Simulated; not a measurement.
Reactions of C2H5BClFO, SMILES `CCOB(F)Cl`.

Calculated with an electronic-structure code (gas phase, PBE0-D4/def2-TZVP geometries, no zero-point term in ΔE). CCSD(T)/CBS adds triple-zeta CCSD(T) − MP2 to the extrapolated MP2 energy (def2 sets, frozen cores). This one scheme is used for every species. def2 core potentials past Kr. For Ge, Sn, W outer-core shells are correlated without core-valence functions, which leaves a few kJ/mol of doubt a bond. Scalar relativity is left out up to krypton. Each species was taken in one conformer, which may not be the lowest. Close contacts that the SMILES don't draw, and that count in the energies: Cl···B 2.32 Å in `CB([SiH3])CCl`.

```tsv
reaction	CCSD(T)/CBS(def2) (eV)
`CCOB(F)Cl` + `C[SiH2]B(F)F` → `C[SiH2]B(F)Cl` + `CCOB(F)F`	0.03
`CCOB(F)Cl` + `CC1BC1` → `CCOBF` + `C[C@@H]1B[C@H]1Cl`	1.52
`CCOB(F)Cl` + `O=C=NB(F)F` → `O=C=NB(F)Cl` + `CCOB(F)F`	0.03
`CCOB(F)Cl` + `CCB(C)[SiH3]` → `CCOB(C)F` + `CB([SiH3])CCl`	?
`CCOB(F)Cl` + `CC(C)N` → `CC(C)NB(F)Cl` + ethanol	0.13
`CCOB(F)Cl` + CH₃SH → `CSB(F)Cl` + ethanol	0.71
`CCOB(F)Cl` + `O=[CH][GeH3]` → `F[B](Cl)[GeH3]` + `CCOC=O`	0.76
`CCOB(F)Cl` + `[CH3][W]([F])(=[S])=[S]` → `CCOB(F)F` + `[CH3][W](=[S])(=[S])[Cl]`	?
`CCOB(F)Cl` + `FC(F)(F)[O][SnH3]` → `FB(Cl)OC(F)(F)F` + `CC[O][SnH3]`	?
`CCOB(F)Cl` + `C=C(C)CC` → `C=C(C)B(F)Cl` + diethyl ether	1.65
```

Problem. Fill in the missing values. (Estimate.)

Solution. The calculation gave: `CCOB(F)Cl` + `CCB(C)[SiH3]` → `CCOB(C)F` + `CB([SiH3])CCl`: +0.82 eV; `CCOB(F)Cl` + `[CH3][W]([F])(=[S])=[S]` → `CCOB(F)F` + `[CH3][W](=[S])(=[S])[Cl]`: -0.71 eV; `CCOB(F)Cl` + `FC(F)(F)[O][SnH3]` → `FB(Cl)OC(F)(F)F` + `CC[O][SnH3]`: +0.67 eV.

Largest T1 diagnostic: 0.022, for `[CH3][W]([F])(=[S])=[S]`.

Wall times of runs on species here (6 to 16 atoms): PBE0-D4/def2-TZVP relaxation (28 runs), 2.7 s to 2.1 min each on 2 to 4 threads, plus one NVIDIA H100 GPU for 3 of the runs; PBE0-D4/def2-TZVP vibrational analysis (20 runs), 7.5 s to 4.2 min each on 2 to 4 threads, plus one NVIDIA H100 GPU for one of the runs. They ran on various AMD EPYC, Arm Neoverse and Intel Xeon processors (where recorded). Some hosts and some GPUs were shared with other jobs. The program was a development build.
